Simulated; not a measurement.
# Ligand exchange: C2H5ClSn + CH2F2O → C2H6OSn + CHClF2

Species: C2H5ClSn `C[CH2][Sn][Cl]`, singlet; CH2F2O `OC(F)F`, singlet; C2H6OSn `C[CH2][Sn][OH]`, singlet; CHClF2 (difluorochloromethane) `FC(F)Cl`, singlet. The partners trade Cl for OH: Sn–Cl and C–OH bonds give way to Sn–OH and C–Cl.

Shapes, held fixed at every level: PBE0-D4/def2-TZVP. Flexible molecules stand in one conformer, not always the lowest. Programs: an electronic-structure code. The zero-point and thermal change to 298 K, harmonic and unscaled (PBE0-D4/def2-TZVP), is -5.3 kJ/mol.

```tsv
level	kind	ΔH(298 K) (kJ/mol)	less CCSD(T)/def2-TZVPP	core time (sum over the molecules)
SPW92/def2-TZVPP	LDA	+102.4	-5.7	15 s
B3LYP-D4/def2-TZVPP	global hybrid	+109.5	+1.4	53 s
BHLYP-D4/def2-TZVPP	global hybrid	+125.0	+16.9	34 s
r2SCAN0-D4/def2-TZVPP	global hybrid	+117.9	+9.8	55 s
MP2/def2-TZVPP	perturbation theory	+107.3	-0.8	–
CCSD(T)/def2-SVP	coupled cluster or CI	+128.9	+20.8	64 s
CCSD(T)/def2-TZVPP	coupled cluster or CI	+108.1	0.0	9.5 min
```

The highest level, CCSD(T)/def2-TZVPP, gives ΔH(298 K) = +108.1 kJ/mol; the levels span +102.4 to +128.9. The column of differences is taken from that level and isn't an error. No measured value is set beside it here. For atoms past krypton def2 sets carry core potentials with scalar relativity. Correlated rows may include outer-core shells of Sn, which these sets cover unevenly. Core time is wall time times threads, on shared x86 and Arm servers, and rough.

Timing: 28 timed runs behind this (inputs of 5 to 10 atoms) needed 0.7 s to 2.1 min of wall time each (median 4.4 s), on 2 to 4 threads of AMD EPYC 7R13 or Arm Neoverse V1 (where recorded), plus one NVIDIA H100 GPU for 2 of the runs. Some hosts and some GPUs were shared with other jobs. The program was a development build.
